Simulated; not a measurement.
A set of 12 reactions (redistribution), with CCSD(T)/CBS values in kJ/mol:

| reaction | ΔE |
| --- | --- |
| `[OH][Ga]([OH])[Br]` + `B[SiH2]CF` → `[OH][Ga]([OH])[F]` + `B[SiH2]CBr` | -7.7 |
| `O=C([SiH3])[SiH](O)Cl` + `C[SiH](O)BO` → `C[Si@@H](O)[Si@H](O)Cl` + `O=C([SiH3])BO` | -33.0 |
| `C[Si](O)(F)Cl` + `[SiH3]BO[SiH3]` → `O[Si](F)(Cl)O[SiH3]` + `CB[SiH3]` | 15.5 |
| `N[SiH](O)Br` + `N[SiH](F)[Si](N)(O)O` → `N[SiH](O)[Si](N)(O)O` + `N[SiH](F)Br` | 5.6 |
| `N[SiH](O)Br` + `CB(N)F` → `C[SiH](N)O` + `NB(F)Br` | 39.5 |
| `C[O][Ge]([O]C)([O]C)[Se]C` + `[OH][Ga]([F])[F]` → `C[Se][Ga]([F])[F]` + `C[O][Ge]([OH])([O]C)[O]C` | -26.4 |
| `[F][Sn]([F])([F])[F]` + `[GeH3]/[CH]=C\Br` → `[F][Sn]([F])([F])[Br]` + `F/C=[CH]/[GeH3]` | -39.3 |
| `[F][Ti]([F])([SH])[Cl]` + `[Cl][Ge]([Cl])([Cl])[SeH]` → `[F][Ti]([F])([Cl])[SeH]` + `[SH][Ge]([Cl])([Cl])[Cl]` | 3.5 |
| `CBN[SiH3]` + `N[SiH](N)N` → `CBN` + `N[SiH](N)N[SiH3]` | -17.6 |
| `C=NB(F)[SiH3]` + `F[BH][AlH2]` → `F[B]([AlH2])[SiH3]` + `C=NBF` | 7.4 |
| `N[Si]Cl` + `F[Si]N([SiH3])[SiH3]` → `N[Si]N([SiH3])[SiH3]` + `F[Si]Cl` | 22.6 |
| `FB(Cl)O[SiH3]` + `C=N[SiH2][SiH2]O` → `C=NB(F)Cl` + `O[SiH2][SiH2]O[SiH3]` | -0.6 |

Isolated molecules relaxed with PBE0-D4/def2-TZVP; ΔE leaves out vibrations. CBS: MP2 limit from def2 TZ/QZ plus the TZ coupled-cluster correction, frozen cores. This one scheme is used for every species. Double bonds are as drawn, so ΔE can hold a change between cis and trans. Functionals use def2-TZVPP. B3LYP here is the variant with VWN-RPA as its local correlation; programs differ in this. Elements past krypton have def2 core potentials. For Br, Ga, Ge, Se, Sn, Ti outer-core shells are correlated without core-valence functions, which leaves a few kJ/mol of doubt a bond. Scalar relativity is left out up to krypton. Each species was taken in one conformer, which may not be the lowest.

Task: Give the mean, mean absolute and largest difference (level minus CCSD(T)/CBS, kJ/mol) for: r2SCAN-D4, B3LYP-D4, ωB97X-V, B2PLYP, r2SCAN, PBE0, B3LYP, HF/def2-TZVPP, MP2/def2-TZVPP, SCS-MP2/def2-TZVPP, CCSD(T)/def2-TZVPP, SCS-MP2/def2-QZVPP, HF/CBS(def2), MP2/CBS(def2). (Best estimate.)

Result: the program gave:
| level | mean | mean absolute | largest |
| --- | --- | --- | --- |
| r2SCAN-D4 | -0.5 | 2.5 | -9.4 |
| B3LYP-D4 | -0.3 | 3.2 | -10.3 |
| ωB97X-V | 0.1 | 2.1 | -8.7 |
| B2PLYP | 0.0 | 1.7 | -5.1 |
| r2SCAN | -0.5 | 2.8 | -9.8 |
| PBE0 | -0.6 | 4.2 | -15.2 |
| B3LYP | -0.4 | 4.5 | -14.2 |
| HF/def2-TZVPP | -1.5 | 8.1 | -26.7 |
| MP2/def2-TZVPP | 0.7 | 3.7 | -11.0 |
| SCS-MP2/def2-TZVPP | 0.5 | 2.6 | -7.7 |
| CCSD(T)/def2-TZVPP | 0.2 | 1.6 | -3.7 |
| SCS-MP2/def2-QZVPP | 0.3 | 2.3 | -8.0 |
| HF/CBS(def2) | -1.8 | 7.8 | -23.9 |
| MP2/CBS(def2) | 0.5 | 2.3 | -8.9 |

The largest T1 diagnostic in the set is 0.025, for `[F][Ti]([F])([SH])[Cl]` (customary mark 0.02).

CCSD(T)/CBS is a level of theory with its own doubt, and the functionals carry their triple-zeta basis error, so these figures describe this set and don't rank the functionals.

Wall-clock times of runs on species here (3 to 21 atoms): PBE0-D4/def2-TZVPP single point (47 runs), 0.86 to 11 s each on 2 to 6 threads, plus one NVIDIA H100 GPU for 6 of the runs; r2SCAN-D4/def2-TZVPP single point (47 runs), 1.1 to 12 s each on 2 to 6 threads, plus one NVIDIA H100 GPU for 6 of the runs; wB97X-V/def2-TZVPP single point (47 runs), 1.9 to 19 s each on 2 to 6 threads, plus one NVIDIA H100 GPU for 6 of the runs; MP2/def2-QZVPP single point (43 runs), 2.7 to 47 s each on 2 to 6 threads, plus one NVIDIA H100 GPU for 6 of the runs; PBE0-D4/def2-TZVP relaxation (47 runs), 6 s to 3.7 min each on 2 to 6 threads, plus one NVIDIA H100 GPU for 6 of the runs; PBE0-D4/def2-TZVP vibrational analysis (35 runs), 9.5 s to 4.2 min each on 2 to 4 threads. They ran on various AMD EPYC, Arm Neoverse and Intel Xeon processors (where recorded). Some hosts and some GPUs were shared with other jobs. The program was a development build.
